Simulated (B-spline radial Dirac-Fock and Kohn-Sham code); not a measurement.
X-ray scattering factor of Rn¹⁶⁺

System: the Rn¹⁶⁺ ion, configuration [Xe] 4f14 5d2.

Model: Dirac-Fock densities. Program: a B-spline atomic structure program. f₀ is the Fourier transform of the spherical electron density, S the Waller-Hartree incoherent function, and s = sin θ/λ. The electron scattering factor follows from the Mott-Bethe formula f_e = 0.023934 Å⁻¹·(Z − f₀)/s².

```
s (Å⁻¹)      f₀       S  f_e (Å)
      0  70.000   0.000        –
   0.05  69.747   0.222  155.603
    0.1  68.999   0.868   40.691
   0.15  67.790   1.880   19.370
    0.2  66.175   3.174   11.862
   0.25  64.220   4.662    8.340
    0.3  62.003   6.262    6.382
   0.35  59.601   7.908    5.158
    0.4  57.090   9.559    4.325
   0.45  54.538  11.190    3.719
    0.5  52.002  12.792    3.255
    0.6  47.143  15.890    2.583
    0.7  42.728  18.818    2.114
    0.8  38.819  21.527    1.764
    0.9  35.384  23.983    1.496
      1  32.356  26.198    1.284
    1.1  29.669  28.216    1.114
    1.2  27.276  30.087    0.976
    1.4  23.256  33.532    0.766
    1.6  20.157  36.683    0.616
    1.8  17.847  39.593    0.503
      2  16.151  42.280    0.418
    2.5  13.375  47.916    0.278
      3  11.246  51.993    0.199
    3.5   9.290  54.926    0.150
      4   7.658  57.162    0.117
      5   5.643  60.434    0.077
      6   4.706  62.702    0.054
```

f₀ starts at the number of electrons, 70, and has fallen to half at s ≈ 0.91 Å⁻¹. The sum of ⟨r²⟩ over the electrons is 13.80 bohr². For an ion f_e diverges as s goes to zero, because of the net charge.

Values without a named source are computed, but for edge energies of neutral atoms, which are taken from tables.
